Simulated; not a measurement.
A set of 12 reactions (substitution), with CCSD(T)/CBS values in kJ/mol:

```
                                                                       reaction     ΔE
                                  `CB([SiH3])CF` + `OCS` → `FCOCS` + `CB[SiH3]`   42.0
  `C[CH2][Ga]([F])[SH]` + `[CH3][SbH][OH]` → `CC[O][SbH][CH3]` + `[F][GaH][SH]`   74.8
                                       `FC(F)C(F)F` + CH₃OH → `COC(F)F` + `FCF`  -17.9
                            `CN[CH2][GeH3]` + `C=N` → `C=N[CH2][GeH3]` + CH₃NH₂  -15.5
                            `C=Cc1ccccc1` + `OB(O)O` → `C=COB(O)O` + `c1ccccc1`   54.8
                                     `FC(F)C(F)F` + CH₃OH → `COC(F)C(F)F` + H–F  -29.6
                                            `SC[TeH]` + `BN` → `BNC[TeH]` + H₂S   12.4
                                              `CCCF` + `NBCl` → `CNBCl` + `CCF`   31.1
                                  `CC(Cl)C=N` + `NB(O)O` → `COB(N)O` + `N=CCCl`   65.6
                  `C[CH2][Zn][NH2]` + `CB(S)Br` → `CSB(C)Br` + `[CH3][Zn][NH2]`  -19.9
                           `CBC(C)=O` + `[NH2][GeH3]` → `C[NH][GeH3]` + `CBC=O`   77.9
`C[O][GeH]([F])[F]` + `[CH3][SbH][SH]` → `C[S][SbH][CH3]` + `[OH][GeH]([F])[F]`  -44.6
```

Gas-phase electronic energies from the program, PBE0-D4/def2-TZVP geometries. CBS: MP2 limit from def2 TZ/QZ plus the TZ coupled-cluster correction, frozen cores. This one scheme is used for every species. Functionals use def2-TZVPP. def2 core potentials past Kr. For Br, Ga, Ge, Sb, Te outer-core shells are correlated without core-valence functions, which leaves a few kJ/mol of doubt a bond. Scalar relativity is left out up to krypton. Each species was taken in one conformer, which may not be the lowest.

(1) Give the mean, mean absolute and largest difference (level minus CCSD(T)/CBS, kJ/mol) for: PBE-D4, r2SCAN-D4, B2PLYP, PBE, HF/def2-TZVPP, MP2/def2-TZVPP, CCSD/def2-TZVPP, CCSD(T)/def2-TZVPP, HF/def2-QZVPP, MP2/def2-QZVPP, SCS-MP2/def2-QZVPP, HF/CBS(def2), MP2/CBS(def2), CCSD/CBS(def2). (An estimate is asked.)

The largest T1 diagnostic in the set is 0.017, for `CBC(C)=O` (customary mark 0.02).

CCSD(T)/CBS is a level of theory with its own doubt, and the functionals carry their triple-zeta basis error, so these figures describe this set and don't rank the functionals.

Answers

(1) The calculation gave: 
| level | mean | mean absolute | largest |
| --- | --- | --- | --- |
| PBE-D4 | -1.3 | 4.1 | 8.8 |
| r2SCAN-D4 | -0.9 | 4.3 | 9.4 |
| B2PLYP | -1.5 | 4.3 | 9.1 |
| PBE | -1.1 | 4.9 | 13.2 |
| HF/def2-TZVPP | -3.5 | 10.6 | -19.2 |
| MP2/def2-TZVPP | 0.1 | 2.8 | 8.6 |
| CCSD/def2-TZVPP | -1.1 | 4.0 | -6.8 |
| CCSD(T)/def2-TZVPP | -1.2 | 3.0 | -6.5 |
| HF/def2-QZVPP | -3.6 | 10.7 | -19.5 |
| MP2/def2-QZVPP | 0.7 | 3.6 | 9.0 |
| SCS-MP2/def2-QZVPP | -0.5 | 1.7 | -3.6 |
| HF/CBS(def2) | -3.6 | 10.7 | -19.6 |
| MP2/CBS(def2) | 1.3 | 4.7 | 9.6 |
| CCSD/CBS(def2) | 0.2 | 1.2 | -2.8 |

Wall times of runs on species here (2 to 16 atoms): PBE-D4/def2-TZVPP single point (46 runs), 0.2 to 6 s each on 2 to 8 threads, plus one NVIDIA H100 GPU for 2 of the runs; PBE0-D4/def2-TZVPP single point (46 runs), 0.15 to 7 s each on 2 to 8 threads, plus one NVIDIA H100 GPU for 2 of the runs; CCSD(T)/def2-QZVPP single point (10 runs), 0.75 to 87 s each on 2 threads, plus one NVIDIA H100 GPU for 4 of the runs; MP2/def2-QZVPP single point (34 runs), 4.9 to 47 s each on 2 to 8 threads, plus one NVIDIA H100 GPU for 2 of the runs; CCSD(T)/def2-TZVPP single point (44 runs), 0.25 s to 6.3 min each on 2 to 8 threads, plus one NVIDIA H100 GPU for 7 of the runs; PBE0-D4/def2-TZVP vibrational analysis (35 runs), 1.2 s to 5.1 min each on 2 to 8 threads, plus one NVIDIA H100 GPU for 3 of the runs. They ran on various AMD EPYC, Arm Neoverse and Intel Xeon processors (where recorded). Some hosts and some GPUs were shared, and the program was a development build.
